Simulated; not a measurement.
`B[S][GaH][SiH3]` + `NCCN` → `BNCCN` + `[SiH3][GaH][SH]`  (ligand exchange at a B–S bond)

Gas-phase electronic energies from the program, PBE0-D4/def2-TZVP geometries. CCSD(T)/CBS adds triple-zeta CCSD(T) − MP2 to the extrapolated MP2 energy (def2 sets, frozen cores). Functionals use def2-TZVPP. For Ga outer-core shells are correlated without core-valence functions, which leaves a few kJ/mol of doubt a bond. Scalar relativity is left out up to krypton. One conformer a species, not always the lowest.

Is it downhill or uphill in electronic energy at CCSD(T)/CBS, and by how much? (An estimate is asked.)

The calculation gave: Downhill: ΔE = -18.8 kcal/mol.

What do these levels give: ωB97X-V, PBE, HF/def2-TZVPP, MP2/def2-TZVPP, HF/def2-QZVPP, CCSD/CBS(def2)? (An estimate is asked.)

Computed: ωB97X-V -19.4, PBE -19.6, HF/def2-TZVPP -19.7, MP2/def2-TZVPP -18.7, HF/def2-QZVPP -19.8, CCSD/CBS(def2) -19.1 kcal/mol.

Largest T1 diagnostic among the species: 0.014.

The D4 term adds +0.9 kcal/mol with B3LYP and +0.4 kcal/mol with PBE0; it sums over pairs of atoms, weighted by their polarisabilities, and B3LYP, whose exchange is more repulsive, gets the larger term.

B3LYP here is the variant with VWN-RPA as its local correlation; programs differ in this.

Wall-clock times of runs on species here: PBE0-D4/def2-TZVP vibrational analysis (3 runs), 69 s to 2.4 min each. They ran on 2 to 4 threads of various AMD EPYC, Arm Neoverse and Intel Xeon processors, plus one NVIDIA H100 GPU for one of the runs. Shared hosts and GPUs; development build.
